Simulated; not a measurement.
The structure below was handed to an optimiser as a first guess. CH(OH), start shape: linear.

```xyz
4

C     -0.2198     0.0000     0.5315
H     -0.2198     0.0000     1.5689
O     -0.2198     0.0000    -0.8452
H      0.6593     0.0000    -1.2552
```
Charge 0, spin multiplicity 1.

**Question.** What does the optimisation end at, by PBE/def2-TZVP, restricted as run?

**Answer.** After 13 energy evaluations the energy has fallen by 61.5 kcal/mol and the intended bonds are there, in a shape that is bent, 107°. The end point (Cs): minimum.

Final geometry:
```xyz
4

C     -0.7026     0.0000     0.4615
H      0.1885     0.0000     1.1615
O     -0.2369     0.0000    -0.7640
H      0.7510     0.0000    -0.8590
```

Another start of this set ends 4.53 kcal/mol lower at this level (bent, 102°; that end against this one: sorted bond angles differing by up to 8°; H–C–O–H torsions 180° against 0°; Cs). Bonds are judged by distance (1.2 times the sum of covalent radii, 1.32 for bridging hydrogen, 1.5 where pieces are held stiffly; atoms across a flat four-ring of two O, N, S or halogen bridges, and doubly bridged s-block atoms, are not joined).
